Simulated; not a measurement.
Species: Nd+. Configuration: [Kr] 4d10 4f4 5s1 5p6 6s1 6p1 (not the ground configuration).

All-electron calculation, scalar-relativistic Kohn-Sham, BLYP, spin-polarised, spherical densities, point nucleus; open shells are filled with parallel spins first (spin-orbit coupling, left out, can overturn this in heavy ions). Program: a radial shooting solver on a logarithmic mesh with Libxc functionals.

Energy parts (Ry):
total: -19246.2321
kinetic: 20485.9650
electron-nucleus: -46693.2635
Hartree: 7406.3404
exchange-correlation: -445.2740

Orbitals (lengths in bohr, moments of r in powers of bohr; <r^-3> diverges for s and p1/2; r(max) is where P^2 peaks):
orbital  occ.  eigenvalue (Ry)   r(max)  <r^-3>      <r^2>
1s up       1        -3191.455  0.01510       -  0.0007597
1s down     1        -3191.446  0.01510       -  0.0007597
2s up       1        -516.9470  0.08549       -    0.01203
2s down     1        -516.9407  0.08549       -    0.01203
2p up       3        -462.2266  0.06891    9021   0.009622
2p down     3        -462.2203  0.06891    9021   0.009622
3s up       1        -112.8513   0.2438       -    0.08108
3s down     1        -112.7637   0.2437       -    0.08100
3p up       3        -95.59790   0.2387    1835    0.08112
3p down     3        -95.51049   0.2387    1838    0.08102
3d up       5        -71.65408   0.1960   250.5    0.06884
3d down     5        -71.58496   0.1960   250.9    0.06872
4s up       1        -23.23808   0.5651       -     0.4166
4s down     1        -23.00151   0.5650       -     0.4162
4p up       3        -17.59125   0.5900   399.1     0.4711
4p down     3        -17.35287   0.5897   399.4     0.4704
4d up       5         -9.56829   0.6188   44.82     0.5811
4d down     5         -9.32520   0.6183   44.89     0.5801
5s up       1         -3.91023    1.308       -      2.341
5s down     0         -3.70194    1.317       -      2.403
5p up       3         -2.49997    1.471   58.80      3.144
5p down     3         -2.32954    1.490   55.51      3.264
4f up       4         -1.09622   0.6618   5.160      1.379
4f down     0         -0.86275   0.6617   5.037      1.503
5d up       0         -0.82089    1.996   3.410      7.293
6s up       1         -0.77802    3.313       -      15.00
5d down     0         -0.71818    2.055   3.101      7.574
6p up       1         -0.50925    4.013   7.337      22.41
7s up       0         -0.24096    7.520       -      71.59

The highest occupied level is 6p up at -6.929 eV. The configuration is held as typed, so some empty levels lie below it. Summed over all electrons, <r^2> = 75.38 bohr^2, which gives a Langevin (diamagnetic) susceptibility term of -59.7 x 10^-6 cm^3/mol. Spin moment in Bohr magnetons: 7.

Cost: the calculation behind this took 0.38 s of wall time on one thread (processor not recorded).
